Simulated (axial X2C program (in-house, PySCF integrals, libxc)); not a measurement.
# Curves of TsH⁺ by EOM-IP-CCSD

Calculated with an axial X2C code built on PySCF integrals: two-component X2C with atomic mean-field Coulomb and Gaunt terms, Gaussian nuclei, basis Ts dyall-cv3z, H dyall-v3z with contracted cores.

Energies in eV from the lowest point of the lowest state; states are followed by energy order within each Ω. Reference: TsH, 18 electrons correlated in 90 virtual spinors with an MP2 remainder; levels at this size can be off by some tenths of an eV. Masses 294.000 and 1.008 u.

```
R (Å)  (1)Ω=3/2  (1)Ω=1/2
1.808    0.0843    2.7801
1.886    0.0049    2.5289
1.965    0.0000    2.3348
2.053    0.0602    2.1699
2.142    0.1702    2.0489
2.260    0.3672    1.9400
```

Fit the curves (1)Ω=3/2 near their minima.

At EOM-IP-CCSD from TsH (the fit fixes ωe to about one per cent; ωe of higher roots by this method can be off by ten per cent):

```tsv
state	Te (cm⁻¹)	Re (Å)	ωe (cm⁻¹)
(1)Ω=3/2	0	1.931	1660.9
```

For TsH at CCSD, and between the minima:

Re = 1.957 Å, ωe = 1536.0 cm⁻¹; removing the electron costs 7.846 eV without zero-point terms.

No minimum in range: (1)Ω=1/2; the order of states may turn beyond it. T1 of the reference reaches 0.016 (Lee–Taylor). Curves followed by order can swap character. Number of frozen shells: Ts 6 s, 5 p, 3 d, 2 f; H none. Roots with under 60 % one-particle weight at any point are counted in the labels but not shown, and the list ends where the roots sought for some Ω run out; states that need a further excitation are missing and may lie low or lowest. Curves with a minimum but no constants failed the fit check.

Run times: 7 timed runs behind this (inputs of 2 atoms) needed 24 s to 3 min of wall time each (median 25 s), on one thread of Arm Neoverse N1. The hosts were shared with other jobs, which can slow a run.
